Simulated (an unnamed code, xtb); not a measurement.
**C4H6BNS: which of two isomers lies lower**

Structure I: `Bc1scnc1C`, a singlet. Structure II: `Bc1nc(C)cs1`, a singlet. Both are isolated molecules in the gas phase, relaxed with B3LYP/def2-SVP; the shapes shown needn't be the lowest conformers.

I (Å):

```xyz
13

C     0.4820    1.5381   -0.4765
C     2.0692   -0.2620   -0.9790
C     0.4073    0.3850    0.3195
C    -0.5529    0.1555    1.4456
B    -0.3318    2.8218   -0.4435
N     1.3005   -0.6049    0.0223
S     1.7705    1.2968   -1.6452
H    -1.2112    2.9626    0.3694
H    -0.1094    3.7115   -1.2269
H     2.8545   -0.9092   -1.3793
H     0.0029   -0.0422    2.3765
H    -1.1593   -0.7423    1.2431
H    -1.2200    1.0114    1.6007
```

II (Å):

```
atom    x (Å)    y (Å)    z (Å)
   C  -0.6164   1.9079   0.2480
   C   0.8341   0.2213   0.0123
   C   2.2031  -0.3406  -0.2376
   C  -0.3141  -0.5254   0.2536
   B  -1.1863   3.3300   0.3210
   N   0.6384   1.5637   0.0147
   S  -1.6603   0.4970   0.4866
   H  -2.3601   3.4946   0.5434
   H  -0.4527   4.2686   0.1548
   H   2.5757  -0.0213  -1.2242
   H   2.9160   0.0359   0.5134
   H   2.2031  -1.4391  -0.2018
   H  -0.3965  -1.6108   0.2985
```

Runs give these differences E(II) − E(I): GFN2-xTB +0.077 eV; HF/STO-3G +0.183 eV (at GFN2-xTB geometries); r2SCAN-D4/def2-SVP +0.149 eV (at GFN2-xTB geometries).

Question: Estimate E(II) − E(I) at the level CCSD(T)/def2-SVP + ΔMP2/def2-TZVPP.

Answer: Calculated at CCSD(T)/def2-SVP + ΔMP2/def2-TZVPP: E(II) − E(I) = +0.162 eV, so structure I lies lower.

Level by level:

| level | geometry | E(II) − E(I) (eV) | departure from the last row (eV) | job, with rough time for the two |
| --- | --- | --- | --- | --- |
| GFN2-xTB | GFN2-xTB | +0.077 | −0.084 | optimisation |
| HF/STO-3G | GFN2-xTB | +0.183 | +0.021 | single point, 0.72 s |
| r2SCAN-D4/def2-SVP | GFN2-xTB | +0.149 | −0.013 | single point, 5.2 s |
| B3LYP/def2-SVP | B3LYP/def2-SVP | +0.143 | −0.019 | optimisation, 2.9 min |
| HF/def2-SVP | B3LYP/def2-SVP | +0.251 | +0.089 | part of the CCSD(T) run |
| MP2/def2-SVP | B3LYP/def2-SVP | +0.117 | −0.045 | part of the CCSD(T) run |
| CCSD(T)/def2-SVP | B3LYP/def2-SVP | +0.169 | +0.008 | single point |
| CCSD(T)/def2-SVP + ΔMP2/def2-TZVPP | B3LYP/def2-SVP | +0.162 |  | single point, 76 s |

As drawn, both hold the same kinds of bond in the same numbers.

None of the levels shown reverses the order. The largest departure from CCSD(T)/def2-SVP + ΔMP2/def2-TZVPP is that of HF/def2-SVP, 0.089 eV. The last row adds to CCSD(T) the change of the MP2 difference between the two basis sets, here −0.008 eV.

With thermal terms from frequencies at re-optimised GFN2-xTB minima (ideal gas, soft modes damped towards free rotors, one conformer each, 298.15 K, 1 atm): on the last row, ΔE + ΔZPE = +0.153, ΔH = +0.156, ΔG = +0.150 eV.

The correlated steps freeze 11 core orbitals. Run with the unnamed code, xtb 6.7.1; the last row on 2 threads of Intel(R) Xeon(R) Platinum 8488C (Sapphire Rapids) on a shared host.
